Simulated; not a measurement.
Hg+, 79 electrons, occupied as [Kr] 4d10 4f14 5s2 5p5 5d10 6s1 6d1 (not the ground configuration).

All-electron calculation, Dirac Kohn-Sham, PBEsol, spin-unpolarised, spherical densities, finite nucleus; open shells fill j = l - 1/2 first; Fermi nuclear charge, rms radius 5.4648 fm. Program: a radial shooting solver on a logarithmic mesh with Libxc functionals.

Energy parts (hartree):
part                       energy
total                 -19648.9224
kinetic                22649.5609
electron-nucleus      -49507.3796
Hartree                 7576.3015
exchange-correlation    -367.4053

Orbitals (lengths in bohr, moments of r in powers of bohr; <r^-3> diverges for s and p1/2; r(max) is where P^2 peaks; r(90%) holds 90 % of the orbital's charge):
orbital,occ.,eigenvalue (hartree),r(max),<r^-3>,r(90%),<r^2>
1s1/2,2,-3049.771,0.01023,-,0.0304,0.0003812
2s1/2,2,-540.7473,0.05938,-,0.109,0.005744
2p1/2,2,-519.0726,0.04362,-,0.0950,0.004055
2p3/2,4,-447.5370,0.05111,21430,0.107,0.005241
3s1/2,2,-128.8721,0.1671,-,0.265,0.03728
3p1/2,2,-119.0611,0.1558,-,0.257,0.03393
3p3/2,4,-103.2181,0.1710,5007,0.279,0.04033
3d3/2,4,-86.89120,0.1330,876.2,0.252,0.03087
3d5/2,6,-83.49503,0.1372,722.9,0.259,0.03260
4s1/2,2,-28.90188,0.3763,-,0.573,0.1801
4p1/2,2,-24.68875,0.3742,-,0.583,0.1833
4p3/2,4,-20.85935,0.4054,1214,0.631,0.2156
4d3/2,4,-13.95301,0.3976,191.3,0.660,0.2264
4d5/2,6,-13.23877,0.4072,154.2,0.676,0.2377
4f5/2,6,-4.34658,0.3640,32.76,0.765,0.2762
4f7/2,8,-4.19217,0.3686,31.09,0.776,0.2839
5s1/2,2,-5.04379,0.8271,-,1.28,0.9056
5p1/2,2,-3.64234,0.8706,-,1.39,1.052
5p3/2,3,-2.95598,0.9487,214.0,1.53,1.266
5d3/2,4,-1.04585,1.124,21.06,2.08,2.179
5d5/2,6,-0.96947,1.158,16.47,2.16,2.339
6s1/2,1,-0.72956,2.039,-,3.38,6.112
6d3/2,1,-0.15390,4.941,0.8042,8.25,35.54
6d5/2,0,-0.15093,5.055,0.6619,8.39,36.89

The highest occupied level is 6d3/2 at -4.188 eV. The density falls to 0.001 e/bohr^3 at r = 4.42 bohr. The electron density at the nucleus is 2.321e+06 e/bohr^3. Summed over all electrons, <r^2> = 80.63 bohr^2, which gives a Langevin (diamagnetic) susceptibility term of -63.9 x 10^-6 cm^3/mol.

Time and hardware: the run behind this took 0.25 s of wall time on one thread of Arm Neoverse N1. The host was shared with other jobs, which can slow a run.
